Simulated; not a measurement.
Reactions of `C=[CH][AlH][CH2][SiH3]`.

Computed with an electronic-structure code on PBE0-D4/def2-TZVP structures; ΔE is electronic, products minus reactants. CBS: MP2 limit from def2 TZ/QZ plus the TZ coupled-cluster correction, frozen cores. This one scheme is used for every species. Elements past krypton have def2 core potentials. For Ge, I, Se, Sn, Te outer-core shells are correlated without core-valence functions, which leaves a few kJ/mol of doubt a bond. Scalar relativity is left out up to krypton. Each species was taken in one conformer, which may not be the lowest.

| reaction | CCSD(T)/CBS(def2) (kcal/mol) |
| --- | --- |
| `C=[CH][AlH][CH2][SiH3]` + H₂Te → `[SiH3][CH2][AlH][TeH]` + `C=C` | -29.5 |
| `C=[CH][AlH][CH2][SiH3]` + `[OH][GeH]([F])[F]` → `[F][GeH]([F])[O][SiH3]` + `C=[CH][AlH][CH3]` | -20.3 |
| `C=[CH][AlH][CH2][SiH3]` + HI → `[SiH3]CI` + `C=[CH][AlH2]` | 13.9 |
| `C=[CH][AlH][CH2][SiH3]` + `F[SiH](F)S` → `F[SiH](F)S[SiH3]` + `C=[CH][AlH][CH3]` | -12.0 |
| `C=[CH][AlH][CH2][SiH3]` + `[OH][SnH]([F])[F]` → `[F][SnH]([F])[O][SiH3]` + `C=[CH][AlH][CH3]` | ? |
| `C=[CH][AlH][CH2][SiH3]` + BH₃ → `[BH2][AlH][CH2][SiH3]` + `C=C` | 8.6 |
| `C=[CH][AlH][CH2][SiH3]` + CH₃SH → `C=CCS` + `[AlH2][CH2][SiH3]` | ? |
| `C=[CH][AlH][CH2][SiH3]` + `FC(F)(F)S` → `C=CSC(F)(F)F` + `[AlH2][CH2][SiH3]` | 11.4 |
| `C=[CH][AlH][CH2][SiH3]` + `ClB[SeH]` → `[SiH3]B(Cl)[SeH]` + `C=[CH][AlH][CH3]` | ? |
| `C=[CH][AlH][CH2][SiH3]` + `OC(O)=S` → `OC(=S)OC[SiH3]` + `C=[CH][AlH2]` | 28.8 |

Question: Fill in the missing values. (An estimate is asked.)

Answer: Computed: `C=[CH][AlH][CH2][SiH3]` + `[OH][SnH]([F])[F]` → `[F][SnH]([F])[O][SiH3]` + `C=[CH][AlH][CH3]`: -21.0 kcal/mol; `C=[CH][AlH][CH2][SiH3]` + CH₃SH → `C=CCS` + `[AlH2][CH2][SiH3]`: +9.8 kcal/mol; `C=[CH][AlH][CH2][SiH3]` + `ClB[SeH]` → `[SiH3]B(Cl)[SeH]` + `C=[CH][AlH][CH3]`: +5.3 kcal/mol.

Largest T1 diagnostic: 0.016, for `OC(O)=S`.

Wall-clock times of runs on species here (2 to 14 atoms): PBE0-D4/def2-TZVP relaxation (25 runs), 1.4 s to 1.7 min each on 2 to 4 threads, plus one NVIDIA H100 GPU for 2 of the runs; PBE0-D4/def2-TZVP vibrational analysis (18 runs), 1.5 s to 3.5 min each on 2 to 4 threads. They ran on various AMD EPYC, Arm Neoverse and Intel Xeon processors (where recorded). Some hosts and some GPUs were shared, so the times are rough. The program was a development build.
